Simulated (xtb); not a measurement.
F$_{6}$Nb (SMILES [F][Nb-]([F])([F])([F])([F])[F]), charge -1, singlet, at a GFN2-xTB geometry (such geometries of metal compounds can be far from the true shape).

xtb was given this input:
```
$ xtb mol.xyz --gfn 2 --chrg -1 --json

# file mol.xyz
7

Nb     0.00000000     0.00000000    -0.00000000
F      1.11527446    -0.47737769    -1.40718583
F     -1.11527446     0.47737769     1.40718583
F     -1.17152260     0.79987238    -1.19984896
F     -0.91410953    -1.60754884    -0.17913416
F      0.91410953     1.60754884     0.17913416
F      1.17152260    -0.79987238     1.19984896
```

**Question.** What does this run give for the HOMO-LUMO gap, partial charges in atom order, total energy?

**Answer.** 
| Property | Result |
|---|---|
| HOMO-LUMO gap | 4.71 eV |
| partial charges in atom order | Nb1 0.74, F2 -0.29, F3 -0.29, F4 -0.29, F5 -0.29, F6 -0.29, F7 -0.29 |
| total energy | -30.884909 Ha |
